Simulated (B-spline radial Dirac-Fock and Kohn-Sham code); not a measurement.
## Auger decay of the 3p3/2 hole in Pa⁶⁺

System: the Pa⁶⁺ ion in the configuration [Xe] 4f14 5d10 6s2 6p5.

Input file task.json (cfg lists n, l and occupation; rrms is the nuclear radius in fm):

```json
{"items": [{
  "Z": 91,
  "q": 6,
  "cfg": [[1, 0, 2], [2, 0, 2], [2, 1, 6], [3, 0, 2], [3, 1, 6], [3, 2, 10], [4, 0, 2], [4, 1, 6], [4, 2, 10], [4, 3, 14], [5, 0, 2], [5, 1, 6], [5, 2, 10], [6, 0, 2], [6, 1, 5]],
  "A": 231,
  "rrms": 5.6995,
  "do": ["binding", "quiet", "decay"],
  "holes": ["K", "L1", "L2", "L3", "M1", "M2", "M3", "M4", "M5", "N1", "N2", "N3", "N4", "N5", "N6", "N7"]
}]}
```

Launch: `python xray_run.py task.json out`

Method: a relativistic independent-particle model: LDA orbitals of the hole state, radiative multipoles to third order, Auger rates from the Coulomb interaction with a continuum orbital, Dirac-Fock energies. Computed with a radial atomic solver. Kinetic energies are configuration averages from the vacuum level; the two-hole energies are estimated from single-hole states.

| transition | kinetic energy (eV) | width (meV) | share (%) |
| --- | --- | --- | --- |
| M3-M4N6 | 72.39 | 194 | 1.9 |
| M3-M4N7 | 80.92 | 280 | 2.7 |
| M3-M5N6 | 237.4 | 2660 | 25.4 |
| M3-M5N7 | 249.5 | 3240 | 31.0 |
| M3-M4O3 | – | 134 | 1.3 |
| M3-M5O1 | 313.7 | 294 | 2.8 |
| M3-M5O2 | 379.4 | 308 | 2.9 |
| M3-M5O3 | – | 331 | 3.2 |
| M3-M5O4 | 533.4 | 109 | 1.0 |
| M3-M5O5 | 541.8 | 162 | 1.5 |
| M3-N3N3 | 2033.8 | 130 | 1.2 |
| M3-N3N4 | 2294.2 | 196 | 1.9 |
| M3-N3N5 | 2337.4 | 253 | 2.4 |
| M3-N3N6 | 2677.6 | 191 | 1.8 |
| M3-N3N7 | 2688.6 | 218 | 2.1 |
| M3-N6N7 | 3331.3 | 225 | 2.2 |

A dash stands for an energy that rests on an unreliable hole state.

Coster-Kronig rates are the weakest part of this model and often come out 1.5 to 2.5 times too large. The listed channels hold 85 % of the non-radiative rate. Summed by principal shells, of 10.4 eV in all: MMN 61.0 %, MNN 18.0 %, MMO 14.2 %, MNO 3.9 %, MMP 2.1 %, MNP 0.5 %.
